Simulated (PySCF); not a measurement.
## Po⁺: excitation energy

Po⁺ [Xe] 4f14 5d10 6s2 6p3 (4S) → Po⁺ [Xe] 4f14 5d10 6s1 6p3 7s1 (6S), as a difference of total energies. Calculation: PySCF 2.14, in aug-cc-pwCVTZ-DK3; the spin-free X2C one-electron Hamiltonian (Gaussian nucleus). The calculations carry no spin-orbit coupling.

| method | excitation energy (cm⁻¹) |
| --- | --- |
| UHF | 136220 |
| PW91 | 155260 |
| TPSS | 154880 |

Spin-orbit coupling is strong in these open shells (close to jj coupling). The scalar numbers leave it out and a first-order estimate fails, so it can dominate the gap to the real levels.

The promoted electron is Rydberg-like, and one or two diffuse shells describe it only roughly, which tends to raise the upper state.
